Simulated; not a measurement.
The gradient vanishes at this geometry of TaF5.

```xyz
6

Ta     0.0001     0.0000     0.0000
F      0.0002     0.0000     1.8953
F      0.0002     0.0000    -1.8953
F      1.8652     0.0000     0.0000
F     -0.9329     1.6150     0.0000
F     -0.9329    -1.6150     0.0000
```
Charge 0, spin multiplicity 1.

Q: A frequency calculation with PBE/def2-TZVP with def2 ECPs, restricted follows. What does it show?

A: Minimum. Vibrational wavenumbers (cm⁻¹): 101, 102, 198, 198, 232, 270, 270, 622, 643, 680, 680, 703. Spin–orbit coupling is left out, which matters for heavy atoms.
